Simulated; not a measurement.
Total energies of MnCl naphthalocyanine (C₄₈H₂₄ClMnN₈) from the program at PBE-D4/def2-TZVP, gas phase (1 Eh = 27.2114 eV = 2625.5 kJ/mol). The reference geometry is relaxed at PBE-D4/def2-SVP.

```
                 state                    geometry  energy (Eh)
      charge 0 quintet                   reference  -3890.88021
       charge 1 sextet                   reference  -3890.66403
      charge 0 triplet  relaxed at PBE-D4/def2-SVP  -3890.86334
 free C atom (triplet)                           –    -37.79597
 free N atom (quartet)                           –    -54.53214
 free H atom (doublet)                           –     -0.49962
 free Mn atom (sextet)                           –  -1150.72327
free Cl atom (doublet)                           –   -459.95840
```

Single mean-field runs in def2-TZVP are fitted with def2-universal-jkfit.

Other spin states of the ions weren't run at this level and may lie lower.

Question: Work out the vertical ionisation energy to the sextet.

Answer: E(charge 1 sextet) − E(charge 0 quintet) = -3890.66403 − (-3890.88021) = 0.21618 Eh = 5.88 eV. For comparison, −ε of the highest occupied level of the spin that leaves is 4.65 eV at this level, 1.23 eV less.

Question: Which of the charge 0 states is lowest, and how far above it are the others?

Answer: The quintet. triplet: -3890.86334 − (-3890.88021) = 0.01687 Eh = 44.3 kJ/mol.

Question: What is the binding energy per atom against free atoms?

Answer: Atoms: 48 × (-37.79597) + 8 × (-54.53214) + 24 × (-0.49962) + 1 × (-1150.72327) + 1 × (-459.95840) = -3873.13623 Eh. Binding: -3873.13623 − (-3890.88021) = 17.74398 Eh = 482.84 eV, or 5.89 eV for each of 82 atoms (no zero-point energy, no counterpoise term).

At PBE-D4/def2-TZVP the charge 0 triplet is spin-contaminated (final ⟨S²⟩ up to 2.21, 2.00 for a pure state).

Cost: 3 timed runs behind this (PBE-D4/def2-TZVP single point; inputs of 82 atoms) needed 18 to 31 s of wall time each, on one NVIDIA H100 GPU, with 11 threads of AMD EPYC 7R13. Launch command: `dft run in.yaml --threads 11 --pin off --events-out ev --progress --plain --max-ram 110592MiB --backend cuda --devices 0, --max-vram 75GiB`. The hosts were shared, and the program was a development build.
